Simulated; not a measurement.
Program: an electronic-structure code. Geometries: PBE0-D4/def2-TZVP. ΔE: electronic, gas phase. CCSD(T)/CBS is the MP2 limit (def2-TZVPP, def2-QZVPP) plus CCSD(T) − MP2 in def2-TZVPP, frozen cores. DFT in def2-TZVPP. B3LYP here is the variant with VWN-RPA as its local correlation; programs differ in this. Elements past krypton have def2 core potentials. For Ge, Mo outer-core shells are correlated without core-valence functions, which leaves a few kJ/mol of doubt a bond. Scalar relativity is left out up to krypton. Each species was taken in one conformer, which may not be the lowest.

`C[O][Mo]([OH])([F])([F])([F])[Cl]` + `[CH3][GeH]([SH])[Cl]` → `C[S][GeH]([CH3])[Cl]` + `[OH][Mo]([OH])([F])([F])([F])[Cl]`  (substitution at a C–O bond)

`C[O][Mo]([OH])([F])([F])([F])[Cl]`:

Cartesian coordinates in Å:
```
C 1.520 -1.234 -0.360
O 0.434 -0.788 0.392
Mo -0.941 0.365 0.420
O 0.301 1.666 -0.096
F -2.145 1.746 0.141
F -2.330 -0.719 0.972
F -0.781 0.763 2.216
Cl -1.411 -0.329 -1.740
H 2.198 -0.393 -0.527
H 1.139 -1.601 -1.319
H 2.024 -2.033 0.186
H -0.009 2.558 -0.286
```

`[CH3][GeH]([SH])[Cl]`:

Z-matrix (Å, degrees):
```
C
Ge 1 1.938
H 1 1.091 2 109.7
H 1 1.090 2 109.6 3 -120.5
H 1 1.090 2 109.5 3 120.0
S 2 2.212 1 112.3 3 -60.1
Cl 2 2.165 1 106.5 3 179.5
H 2 1.534 1 115.4 3 61.2
H 6 1.344 2 93.9 1 -46.9
```

`C[S][GeH]([CH3])[Cl]`:

```xyz
12

C    -1.612   -1.143   -0.863
S    -1.685    0.597   -0.346
Ge    0.110    0.610    0.944
C     1.772    0.628   -0.057
Cl    0.000    2.450    2.062
H    -2.507   -1.324   -1.458
H    -0.739   -1.345   -1.484
H    -1.625   -1.815   -0.004
H     0.028   -0.555    1.949
H     1.788    1.500   -0.711
H     2.618    0.674    0.630
H     1.852   -0.276   -0.663
```

`[OH][Mo]([OH])([F])([F])([F])[Cl]`:

```xyz
9

O    -0.920    0.105   -1.386
Mo    0.105    0.187    0.154
O     1.170   -1.225   -0.320
F    -0.882   -1.099    1.057
F     1.265    1.361   -0.645
F    -1.222    1.397    0.655
Cl    1.100    0.752    2.132
H    -1.679    0.687   -1.510
H     1.064   -2.164   -0.135
```

```
             level  ΔE (kJ/mol)  difference from CCSD(T)/CBS
            PBE-D4          9.3                         -5.1
         r2SCAN-D4         10.9                         -3.5
           PBE0-D4          9.0                         -5.4
          B3LYP-D4         14.1                         -0.3
           ωB97X-V         11.7                         -2.7
           ωB97M-V          8.6                         -5.8
            B2PLYP         17.9                          3.5
               PBE          8.9                         -5.5
            r2SCAN         10.7                         -3.7
              PBE0          8.6                         -5.8
             B3LYP         13.6                         -0.8
     HF/def2-TZVPP         15.7                          1.3
    MP2/def2-TZVPP         22.7                          8.3
SCS-MP2/def2-TZVPP         22.7                          8.3
   CCSD/def2-TZVPP         17.1                          2.7
CCSD(T)/def2-TZVPP         19.1                          4.7
     HF/def2-QZVPP         15.5                          1.1
    MP2/def2-QZVPP         20.0                          5.6
SCS-MP2/def2-QZVPP         19.9                          5.5
      HF/CBS(def2)         15.5                          1.1
     MP2/CBS(def2)         18.1                          3.7
    CCSD/CBS(def2)         12.4                         -2.0
       CCSD(T)/CBS         14.4                            0
```

Largest T1 diagnostic among the species: 0.025, so the coupled-cluster value is less sure than usual.

In def2-TZVPP, CCSD(T) changes the Hartree–Fock value by +3.4 kJ/mol (the triples alone add +2.0 kJ/mol) and MP2 changes it by +7.0 kJ/mol.

CCSD(T)/CBS has its own doubt, a few kJ/mol and more with outer-core shells, so smaller differences from it don't rank the levels.

Wall times of runs on species here (9 to 12 atoms): B97M-V/def2-TZVPP single point (3 runs), 4.6 to 11 s each on 2 to 3 threads, plus one NVIDIA H100 GPU for 2 of the runs; r2SCAN-D4/def2-TZVPP single point (4 runs), 3.8 to 12 s each on 2 to 3 threads, plus one NVIDIA H100 GPU for 3 of the runs; B3LYP-D4/def2-TZVPP single point (4 runs), 4.5 to 15 s each on 2 to 3 threads, plus one NVIDIA H100 GPU for 3 of the runs; wB97M-V/def2-TZVPP single point (4 runs), 6 to 19 s each on 2 to 3 threads, plus one NVIDIA H100 GPU for 3 of the runs; PBE0-D4/def2-TZVP relaxation (4 runs), 9 s to 4.3 min each on one NVIDIA H100 GPU, with 2 to 3 threads; CCSD(T)/def2-QZVPP single point, 5.9 min on one NVIDIA H100 GPU, with 3 threads. The processor was AMD EPYC 7R13 (where recorded). Some hosts and some GPUs were shared with other jobs. The program was a development build.
